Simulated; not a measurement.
Geometry optimisation, DFT PBE, scalar-relativistic, plane waves, PAW.

input.yaml

```yaml
crystal:
  lattice:
    - [11.518769, 0.0, 0.0]
    - [3.83959, 6.650365, 0.0]
    - [0.0, 0.0, 19.868765]
  atoms:
    - { symbol: H, position: [0.11111112, 0.16666666, 0.05033025] }
    - { symbol: H, position: [0.44444446, 0.16666666, 0.05033025] }
    - { symbol: H, position: [0.77777781, 0.16666666, 0.05033025] }
    - { symbol: H, position: [0.11111112, 0.66666663, 0.05033025] }
    - { symbol: H, position: [0.44444446, 0.66666663, 0.05033025] }
    - { symbol: H, position: [0.77777781, 0.66666663, 0.05033025] }
    - { symbol: Si, position: [0.11111112, 0.16666666, 0.12582564] }
    - { symbol: Si, position: [0.44444446, 0.16666666, 0.12582564] }
    - { symbol: Si, position: [0.77777781, 0.16666666, 0.12582564] }
    - { symbol: Si, position: [0.11111112, 0.66666663, 0.12582564] }
    - { symbol: Si, position: [0.44444446, 0.66666663, 0.12582564] }
    - { symbol: Si, position: [0.77777781, 0.66666663, 0.12582564] }
    - { symbol: Si, position: [-0.11111111, 0.33333332, 0.16527212] }
    - { symbol: Si, position: [0.22222223, 0.33333332, 0.16527212] }
    - { symbol: Si, position: [0.55555558, 0.33333332, 0.16527212] }
    - { symbol: Si, position: [-0.11111111, 0.83333329, 0.16527212] }
    - { symbol: Si, position: [0.22222223, 0.83333329, 0.16527212] }
    - { symbol: Si, position: [0.55555558, 0.83333329, 0.16527212] }
    - { symbol: Si, position: [-0.11111111, 0.33333332, 0.28361159] }
    - { symbol: Si, position: [0.22222223, 0.33333332, 0.28361159] }
    - { symbol: Si, position: [0.55555558, 0.33333332, 0.28361159] }
    - { symbol: Si, position: [-0.11111111, 0.83333329, 0.28361159] }
    - { symbol: Si, position: [0.22222223, 0.83333329, 0.28361159] }
    - { symbol: Si, position: [0.55555558, 0.83333329, 0.28361159] }
    - { symbol: Si, position: [0.0, 0.0, 0.32305807] }
    - { symbol: Si, position: [0.33333335, 0.0, 0.32305807] }
    - { symbol: Si, position: [0.66666669, 0.0, 0.32305807] }
    - { symbol: Si, position: [0.0, 0.49999997, 0.32305807] }
    - { symbol: Si, position: [0.33333335, 0.49999997, 0.32305807] }
    - { symbol: Si, position: [0.66666669, 0.49999997, 0.32305807] }
    - { symbol: H, position: [0.66666669, 0.0, 0.39603694] }
    - { symbol: H, position: [0.0, 0.49999997, 0.39603694] }
    - { symbol: H, position: [0.33333335, 0.49999997, 0.39603694] }
    - { symbol: H, position: [0.66666669, 0.49999997, 0.39603694] }
    - { symbol: Zr, position: [0.84566974, 0.98961304, 0.51783616] }
    - { symbol: Cl, position: [0.94859526, 1.1653805, 0.47878542] }
    - { symbol: Cl, position: [0.62575717, 1.14389812, 0.47878542] }
    - { symbol: Cl, position: [0.96276593, 0.65974689, 0.47878542] }
    - { symbol: Cl, position: [0.84566974, 0.98961304, 0.63510565] }
basis:
  ecutwfc: 420.0
kpoints:
  mp_grid: { grid: [1, 2, 1] }
hamiltonian:
  xc: pbe
  pseudopotentials: { kind: paw, paw: { folder: soft_1 } }
scf:
  occupations: { method: gaussian, width: 0.05 }
  lower_state_search: "off"
relax:
  f_tol: 0.03
  max_steps: 60
  adjacent_minimum: "off"
  constraints: [{ sites: [0, 1, 2, 3, 4, 5, 6, 7, 8, 9, 10, 11] }]
```

Run as:

```bash
$ dft run input.yaml --threads 2 --pin off --max-ram 5120MiB --backend cpu --events-out ev --progress --plain --runs-dir out
```

Task: Where does it end, and by what steps?

Result: The forces met the threshold. The force dipped under the threshold on the way, but the program's further checks kept it going. Limits of this set-up: coarse k mesh, slab without dipole correction, no dispersion correction for a molecule that may bind weakly. After 30 steps the energy has fallen by 1.693 eV; Cl37 moved furthest, 1.75 Å.

```
step  energy less start (eV)  largest force component (eV/Å)  accepted
   0                  0.0000                           1.706       yes
   2                 -1.0514                           0.309       yes
   4                 -1.3301                           0.195       yes
   6                 -1.5654                           0.342       yes
   8                 -1.6237                           0.091       yes
  10                 -1.6413                           0.071       yes
  12                 -1.6484                           0.101       yes
  14                 -1.6542                           0.041       yes
  16                 -1.6586                           0.039       yes
  18                 -1.6651                           0.150       yes
  20                 -1.6743                           0.163       yes
  22                 -1.6819                           0.096       yes
  24                 -1.6878                           0.058       yes
  26                 -1.6913                           0.036       yes
  28                 -1.6925                           0.019       yes
  30                 -1.6933                           0.012       yes
```

```xyz
39
Lattice="11.5188 0.0000 0.0000 3.8396 6.6504 0.0000 0.0000 0.0000 19.8688" Properties=species:S:1:pos:R:3
H 1.920 1.108 1.000
H 5.759 1.108 1.000
H 9.599 1.108 1.000
H 3.840 4.434 1.000
H 7.679 4.434 1.000
H 11.519 4.434 1.000
Si 1.920 1.108 2.500
Si 5.759 1.108 2.500
Si 9.599 1.108 2.500
Si 3.840 4.434 2.500
Si 7.679 4.434 2.500
Si 11.519 4.434 2.500
Si 0.004 2.216 3.236
Si 3.840 2.214 3.291
Si 7.677 2.219 3.267
Si 1.923 5.536 3.222
Si 5.746 5.554 3.291
Si 9.598 5.546 3.295
Si 0.009 2.260 5.597
Si 3.878 2.060 5.649
Si 7.695 2.219 5.623
Si 1.904 5.476 5.579
Si 5.950 5.539 5.694
Si 9.545 5.596 5.662
Si 0.069 -0.046 5.925
Si 3.893 -0.015 6.809
Si 7.692 -0.005 6.362
Si 1.991 3.262 6.362
Si 5.743 3.293 6.377
Si 9.601 3.357 6.377
H 7.767 -0.024 7.869
H 1.902 3.315 7.862
H 5.783 3.293 7.882
H 9.642 3.295 7.879
Zr 13.884 6.670 10.655
Cl 15.372 6.691 8.807
Cl 12.512 8.542 10.676
Cl 12.596 4.735 10.691
Cl 15.178 6.705 12.583
```

Whether the end is a true minimum wasn't checked by a vibrational analysis.

Time of the run: 4.6 min on 2 threads of Arm Neoverse V2, with other jobs on the host, peak memory 2.1 GiB.
